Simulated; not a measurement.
Which is lower?

The two ends of one reaction step of CH$_{6}$AlNO, closed shell (PBE0-D4/def2-TZVP).

A:

```xyz
10
angstrom
Al -0.4358 1.0625 0.5564
N 1.2434 1.4800 0.2024
O -1.0558 -0.4503 0.1473
C -0.5795 -1.6103 -0.4598
H 0.4800 -1.5418 -0.7408
H -1.3902 2.0933 1.2623
H 1.9240 0.8883 -0.2448
H 1.6558 2.3703 0.4297
H -0.6901 -2.4654 0.2161
H -1.1519 -1.8267 -1.3686
```

B:

```xyz
10
angstrom
Al -0.6974 0.3784 0.4940
N 1.1681 0.9560 -0.0638
O -1.1768 -0.3930 -0.9939
C -0.8199 -1.4401 -0.0224
H 1.2459 0.4707 -0.9559
H -1.2738 1.5704 1.3601
H 1.2883 1.9502 -0.2290
H 1.9213 0.6431 0.5392
H -1.6714 -2.0748 0.2335
H 0.0158 -2.0609 -0.3618
```

Basis: def2-TZVPP; cores frozen in the correlated methods. B3LYP uses VWN-RPA correlation.

Question: Which structure is lower at CCSD(T), and by how much? (Judge from chemistry; the value comes from the calculation.)

Answer: The calculation gives: A, by 180.2 kJ/mol (electronic energy, against the other). By their contacts, A is CH₆AlNO ([CH3][O][AlH][NH2]) and B is CH₆AlNO ([NH3][AlH]1[CH2][O]1).

All methods give the same order:

```json
{"method": "SPW92", "E(B) − E(A) (kJ/mol)": "156.5"}
{"method": "PBE-D4", "E(B) − E(A) (kJ/mol)": "161.2"}
{"method": "BLYP-D4", "E(B) − E(A) (kJ/mol)": "178.1"}
{"method": "r2SCAN-D4", "E(B) − E(A) (kJ/mol)": "171.9"}
{"method": "B97M-V", "E(B) − E(A) (kJ/mol)": "175.0"}
{"method": "PBE0-D4", "E(B) − E(A) (kJ/mol)": "172.2"}
{"method": "B3LYP-D4", "E(B) − E(A) (kJ/mol)": "186.2"}
{"method": "r2SCAN0-D4", "E(B) − E(A) (kJ/mol)": "179.6"}
{"method": "BHLYP-D4", "E(B) − E(A) (kJ/mol)": "198.9"}
{"method": "CAM-B3LYP-D4", "E(B) − E(A) (kJ/mol)": "190.4"}
{"method": "wB97X-V", "E(B) − E(A) (kJ/mol)": "180.9"}
{"method": "wB97M-V", "E(B) − E(A) (kJ/mol)": "178.4"}
{"method": "B2PLYP", "E(B) − E(A) (kJ/mol)": "186.4"}
{"method": "PBE-QIDH", "E(B) − E(A) (kJ/mol)": "180.0"}
{"method": "RPA on PBE", "E(B) − E(A) (kJ/mol)": "176.6"}
{"method": "HF", "E(B) − E(A) (kJ/mol)": "219.8"}
{"method": "MP2", "E(B) − E(A) (kJ/mol)": "182.0"}
{"method": "CCSD", "E(B) − E(A) (kJ/mol)": "187.3"}
{"method": "CCSD(T)", "E(B) − E(A) (kJ/mol)": "180.2"}
```

T1 diagnostic: at most 0.014.

Labels in which every atom is bracketed show which atoms are joined, not bond orders.

For scale, one of the runs: CCSD(T)/def2-TZVPP, 219 basis functions, launched by `dft run in.yaml --threads 4 --pin off --events-out ev --progress --plain --max-ram 9574MiB`. Time: 48 s of wall clock on 4 CPU threads of an Arm Neoverse V1; the host was shared. Peak host memory: 3.3 GiB.
